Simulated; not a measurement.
B4+, 1 electrons, occupied as 1s0.75 2s0.25 (fractional occupations, a model configuration).

Method: scalar-relativistic Kohn-Sham, r2SCAN, spin-unpolarised, spherical densities, finite nucleus; meta-GGA in the generalised Kohn-Sham scheme; Fermi nuclear charge, rms radius 2.406 fm; without spin polarisation the odd electron is poorly described; computed with a radial shooting solver on a logarithmic mesh with Libxc functionals.

Energy parts (eV):
| part | energy |
|---|---|
| total | -271.683 |
| kinetic | 271.389 |
| electron-nucleus | -547.692 |
| Hartree | 29.367 |
| exchange-correlation | -24.747 |

Orbitals (lengths in bohr, moments of r in powers of bohr; <r^-3> diverges for s and p1/2; r(90%) holds 90 % of the orbital's charge):
| orbital | occ. | eigenvalue (eV) | <r> | <1/r> | <r^-3> | r(90%) |
|---|---|---|---|---|---|---|
| 1s | 0.75 | -311.6445 | 0.3012 | 4.992 | - | 0.535 |
| 2s | 0.25 | -68.2568 | 1.295 | 1.126 | - | 1.96 |
| 2p | 0 | -63.9531 | 1.127 | 1.117 | 3.912 | 1.81 |

The highest occupied level is 2s at -68.257 eV. Summed over all electrons, <r^2> = 0.5780 bohr^2, which gives a Langevin (diamagnetic) susceptibility term of -0.458 x 10^-6 cm^3/mol. The density falls to 0.001 e/bohr^3 at r = 2.06 bohr.

Run time: the run behind this needed 0.03 s on one thread (processor not recorded).
